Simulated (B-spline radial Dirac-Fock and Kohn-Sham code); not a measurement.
In the model described below, an M1 (3s) vacancy in the Fr²⁺ ion in the configuration [Xe] 4f14 5d10 6s2 6p5, lives for 0.034 fs, which corresponds to a natural width of 19.3 eV. Out of 1000 such holes, about 4.2 decay by emitting a photon, 919 by a Coster-Kronig transition that moves the hole within the M shell, and the rest by ordinary Auger emission. The strongest X-ray line is M1-N2 at 3645.3 eV, with 39 % of the radiative rate. The strongest electron group is M1-M3N7 near 674 eV, with 25 % of the non-radiative rate. The Coster-Kronig yields by final subshell (the deeper hole where both stay in the shell) are M2 0.103, M3 0.601, M4 0.091, M5 0.124. Independent-particle models tend to overestimate Coster-Kronig rates.

Model: a relativistic independent-particle model: LDA orbitals of the hole state, radiative multipoles to third order, Auger rates from the Coulomb interaction with a continuum orbital, Dirac-Fock energies. Program: a radial B-spline solver.

Values without a named source are computed, but for edge energies of neutral atoms, which are taken from tables.
